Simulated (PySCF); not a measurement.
Intended: H6GaNO (SMILES N.[OH][GaH2]), singlet, geometry from GFN2-xTB (such geometries of metal compounds can be far from the true shape), PBE0/6-31G, IEF-PCM(water) (PySCF).

PySCF was given this input:
```python
from pyscf import gto, scf, dft, solvent

mol = gto.M(
    atom='''
Ga   -0.345727   -0.137813    0.331759
H     0.133480   -1.078313    1.456274
H    -1.786997   -0.257487   -0.204090
O     0.388596    1.433018    0.258961
H     0.334730    2.257283    0.728752
N     0.825891   -0.798781   -1.350163
H     0.614019   -0.136893   -2.095703
H     0.737725   -1.743587   -1.715265
H     1.794587   -0.641477   -1.075033
''',
    basis='6-31g',
    charge=0,
    spin=0,
    verbose=4,
)

mf = dft.RKS(mol)
mf.xc = 'pbe0'
mf = mf.PCM()
mf.with_solvent.method = 'IEFPCM-SMD'
mf.with_solvent.eps = 78.3553
mf.kernel()
```

It wrote (shortened):

```
DIIS = <class 'pyscf.scf.diis.CDIIS'>
diis_start_cycle = 1
diis_space = 8
diis_damp = 0
SCF conv_tol = 1e-09
SCF conv_tol_grad = None
SCF max_cycles = 50
direct_scf = True
direct_scf_tol = 1e-13
XC library pyscf.dft.libxc version 7.1.2
    S. Lehtola, C. Steigemann, M. J. T. Oliveira, and M. A. L. Marques,  SoftwareX 7, 1–5 (2018)
XC functionals = pbe0
    C. Adamo and V. Barone,  J. Chem. Phys. 110, 6158 (1999)
    M. Ernzerhof and G. E. Scuseria,  J. Chem. Phys. 110, 5029 (1999)
radial grids:
    Treutler-Ahlrichs [JCP 102, 346 (1995); DOI:10.1063/1.469408] (M4) radial grids

becke partition: Becke, JCP 88, 2547 (1988); DOI:10.1063/1.454033
pruning grids: <function nwchem_prune>
grids dens level: 3
symmetrized grids: False
atomic radii adjust function: <function treutler_atomic_radii_adjust>
small_rho_cutoff = 0
******** <class 'pyscf.solvent.pcm.PCM'> (In testing) ********

WARN: PCM is an experimental feature. It is still in testing.
Features and APIs may be changed in the future.

lebedev_order = 29 (302 grids per sphere)
eps = 78.3553
frozen = False
Set gradient conv threshold to 3.16228e-05
Initial guess from minao.
tot grids = 107736
Traceback (most recent call last):
  File "input.py", line 26, in <module>
  File "<string>", line 2, in kernel
  File "site-packages/pyscf/scf/hf.py", line 2099, in scf
  File "site-packages/pyscf/scf/hf.py", line 132, in kernel
  File "site-packages/pyscf/solvent/_attach_solvent.py", line 88, in get_veff
  File "site-packages/pyscf/solvent/ddcosmo.py", line 764, in kernel
  File "site-packages/pyscf/solvent/pcm.py", line 470, in _get_vind
  File "site-packages/pyscf/solvent/pcm.py", line 445, in build
RuntimeError: Unknown implicit solvent model: IEFPCM-SMD
```

Find the mistake and give the fix.

The model's name is misspelt. The program stops before any SCF cycle: `RuntimeError: Unknown implicit solvent model: IEFPCM-SMD`. Mend: 'IEF-PCM'.
```diff
 mf = mf.PCM()
-mf.with_solvent.method = 'IEFPCM-SMD'
+mf.with_solvent.method = 'IEF-PCM'
 mf.with_solvent.eps = 78.3553
```
The mended run converges to -2057.70791 Eh.
